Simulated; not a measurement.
N4+, configuration [He] 2s1. All-electron calculation, non-relativistic Kohn-Sham, BLYP, spin-polarised, spherical densities, point nucleus; open shells are filled with parallel spins first. Program: a radial shooting solver on a logarithmic mesh with Libxc functionals.

Unscreened Slater integrals over Kohn-Sham orbitals (hartree). They are taken over the spin-up orbitals.

\begin{tabular}{lr}
integral & value \\ \hline
F0(2s,2s) & 0.86399 \\
F0(2s,1s) & 1.2070 \\
G0(2s,1s) & 0.10953 \\
F0(1s,1s) & 4.1279 \\
\end{tabular}

Time and hardware: the calculation behind this took 0.04 s on one thread of Arm Neoverse V2. The host was shared with other jobs.
